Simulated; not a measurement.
Problem. Isoelectronic series with 1 electrons, each ion in its NIST ground configuration. Calculated with a radial shooting solver on a logarithmic mesh with Libxc functionals: scalar-relativistic Kohn-Sham, PBE, spin-unpolarised, spherical densities, finite nucleus; Fermi nuclear charge, rms radius of each element as measured or else 0.836 A^(1/3) + 0.57 fm. Total energies (hartree) and orbital eigenvalues (eV):

| ion | configuration | E (hartree) | 1s |
|---|---|---|---|
| Sm61+ | 1s1 | -2027.8935 | -54731.92 |
| Tb64+ | 1s1 | -2242.5906 | -60547.94 |
| Er67+ | 1s1 | -2470.4087 | -66720.23 |
| Lu70+ | 1s1 | -2711.9307 | -73264.57 |
| W73+ | 1s1 | -2967.7962 | -80198.26 |
| Ir76+ | 1s1 | -3238.6518 | -87538.80 |
| Hg79+ | 1s1 | -3525.2643 | -95306.95 |
| Bi82+ | 1s1 | -3828.5106 | -103526.4 |
| Rn85+ | 1s1 | -4149.2470 | -112220.4 |
| Ac88+ | 1s1 | -4488.8878 | -121427.1 |
| U91+ | 1s1 | -4848.1811 | -131166.8 |
| Cf97+ | 1s1 | -5633.3419 | -152451.1 |
| Md100+ | 1s1 | -6062.3190 | -164079.8 |
| Rf103+ | 1s1 | -6518.3911 | -176442.6 |
| Bh106+ | 1s1 | -7004.4343 | -189617.4 |
| Ds109+ | 1s1 | -7522.7347 | -203665.7 |

Estimate the row of Am94+ (1s1).

Solution. E (hartree) -5229.0667; 1s -141492.0.

Time and hardware: 17 timed runs behind this took 0.01 to 0.02 s of wall time each (median 0.02 s), on one thread (processor not recorded).
